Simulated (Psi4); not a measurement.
Intended: HCl2Ge (SMILES [Cl][GeH][Cl]), doublet, geometry from GFN2-xTB, R2SCAN/cc-pVDZ (Psi4 1.11).

Here is a job for Psi4.
```
memory 2 GB

molecule {
0 2
Cl   -0.52382962   -1.71635521   -0.35222265
Ge    0.50980526    0.01171883    0.42282189
Cl   -0.54790634    1.69400340   -0.41771353
H     1.90574293    0.00497817   -0.44138541
}

set {
  basis cc-pvdz
}

energy('r2scan')
print_variables()
```

It wrote (shortened):

```
  Energy threshold   = 1.00e-06
  Density threshold  = 1.00e-06
  Integral threshold = 1.00e-12

  ==> Primary Basis <==

  Basis Set: CC-PVDZ
    Blend: CC-PVDZ
    Number of shells: 30
    Number of basis functions: 68
    Number of Cartesian functions: 72
    Spherical Harmonics?: true
    Max angular momentum: 2

Traceback (most recent call last):
  File "psi4", line 375, in <module>
  File "<string>", line 24, in <module>
  File "site-packages/psi4/driver/driver.py", line 533, in energy
  File "site-packages/psi4/driver/procrouting/proc.py", line 2760, in run_scf
  File "site-packages/psi4/driver/procrouting/proc.py", line 1939, in scf_helper
  File "site-packages/psi4/driver/procrouting/proc.py", line 1438, in scf_wavefunction_factory

RuntimeError:
Fatal Error: RHF: RHF reference is only for singlets.
The most recent 5 function calls were:

psi::PsiException::PsiException(std::__cxx11::basic_string<char, std::char_traits<char>, std::allocator<char> >, char const*, int)

Printing out the relevant lines from the Psithon --> Python processed input file:
    Cl   -0.54790634    1.69400340   -0.41771353
    H     1.90574293    0.00497817   -0.44138541
    """)
    core.IO.set_default_namespace("")
    core.set_global_option("BASIS", "cc-pvdz")
--> energy('r2scan')
    print_variables()

!----------------------------------------------------------------------------------!
!                                                                                  !
! Fatal Error: RHF: RHF reference is only for singlets.                            !
! The most recent 5 function calls were:                                           !
! psi::PsiException::PsiException(std::__cxx11::basic_string<char,                 !
!     std::char_traits<char>, std::allocator<char> >, char const*, int)            !
!                                                                                  !
!----------------------------------------------------------------------------------!
```

Find the mistake and give the fix.

The reference was left at its restricted default for an open shell. The program stops before any SCF cycle: `Fatal Error: RHF: RHF reference is only for singlets.`. Mend: set reference uhf or uks.
```diff
   basis cc-pvdz
+  reference uks
 }
```
The mended run converges to -2997.95508 Eh.
